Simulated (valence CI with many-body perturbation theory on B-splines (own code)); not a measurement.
## Ladder of approximations for Md XIX

Computed by relativistic CI+MBPT: five valence electrons over a frozen Dirac-Fock core [Xe] 4f14 5d10, a basis of 7 s, 7 p, 7 d, 7 f, 4 g, 2 h functions for each j, with the one-electron correlation potential Σ1, the two-electron term Σ2, the three-electron term Σ3, Breit, model QED; selected CI, second order for the rest (own B-spline code, finite nucleus).

No measured levels were compared; by estimate terms of the open shell hold to a few per cent of their energy, and close levels can change places; configurations with another count of f electrons can be misplaced by thousands of cm⁻¹. Core correlation moves these levels by up to 21000 cm⁻¹, and in measured spectra 5 to 20 % of such shifts remained as error; rates that hang on mixing are uncertain with them. Among the levels kept, up to 600 cm⁻¹ of a level comes from second order outside the variational space, and about a tenth of that is noise between levels of different J, which matters for small intervals. Only levels of the ground parity were solved; by the run's estimate the other parity begins above the list, which can be wrong where configurations are misplaced.

Each rung adds one term. CI alone is the Dirac-Coulomb CI over the frozen core; QED comes last and gives the full result, which names the levels. Energies are above (5f5/2^3 6s^2) J=9/2 on the same rung, in cm⁻¹. A blank means that the level has no clear partner on that rung.

Levels are named by their leading jj configuration (3d3/2^4 stands for four electrons in 3d with j = 3/2), which in mixed levels can hold well under half, so a name can repeat and another be missing. Letters in brackets count levels of one name in rising energy.

```
                          Level  CI alone
           (5f5/2^3 6s^2) J=3/2     14346
(5f5/2^2 5f7/2 6s^2) J=11/2 [a]     21320
           (5f5/2^3 6s^2) J=5/2     27102
     (5f5/2^2 5f7/2 6s^2) J=9/2     32092
    (5f5/2^2 5f7/2 6s^2) J=13/2     35707
 (5f5/2^2 5f7/2 6s^2) J=3/2 [a]     34810
 (5f5/2^2 5f7/2 6s^2) J=5/2 [a]     36095
 (5f5/2^2 5f7/2 6s^2) J=7/2 [a]     38802
    (5f5/2^2 5f7/2 6s^2) J=15/2     47026
     (5f5/2^2 6s^2 6p1/2) J=9/2     29531
(5f5/2^2 5f7/2 6s^2) J=11/2 [b]     49611
 (5f5/2^2 5f7/2 6s^2) J=5/2 [b]     52722
     (5f5/2^2 5f7/2 6s^2) J=1/2     54013
(5f5/2 5f7/2^2 6s^2) J=13/2 [a]     54789
 (5f5/2 5f7/2^2 6s^2) J=9/2 [a]     54794
```

(1) What do these energies become with core correlation, Breit and QED?

(2) How does the ionisation energy move along the ladder, and which term matters most?

Results:

(1) (5f5/2^3 6s^2) J=3/2 16592 (+2246); (5f5/2^2 5f7/2 6s^2) J=11/2 [a] 22110 (+790); (5f5/2^3 6s^2) J=5/2 28836 (+1734); (5f5/2^2 5f7/2 6s^2) J=9/2 33526 (+1435); (5f5/2^2 5f7/2 6s^2) J=13/2 36344 (+637); (5f5/2^2 5f7/2 6s^2) J=3/2 [a] 37656 (+2847); (5f5/2^2 5f7/2 6s^2) J=5/2 [a] 38622 (+2527); (5f5/2^2 5f7/2 6s^2) J=7/2 [a] 40584 (+1782); (5f5/2^2 5f7/2 6s^2) J=15/2 46813 (-213); (5f5/2^2 6s^2 6p1/2) J=9/2 51349 (+21819); (5f5/2^2 5f7/2 6s^2) J=11/2 [b] 52839 (+3228); (5f5/2^2 5f7/2 6s^2) J=5/2 [b] 54599 (+1878); (5f5/2^2 5f7/2 6s^2) J=1/2 54977 (+963); (5f5/2 5f7/2^2 6s^2) J=13/2 [a] 55938 (+1148); (5f5/2 5f7/2^2 6s^2) J=9/2 [a] 57092 (+2298).

(2) CI alone 364.79, + Σ1 367.27, + Σ2 369.82, + Σ3 369.67, + Breit 369.71, + QED 369.80 eV. The largest step is Σ2, 2.55 eV, with Σ1 about as large (2.49). NIST lists 386 ± 20 eV (theoretical).

The calculation behind this took 17 min (wall time) on one thread of Arm Neoverse V1. The host was shared, so the time is rough.
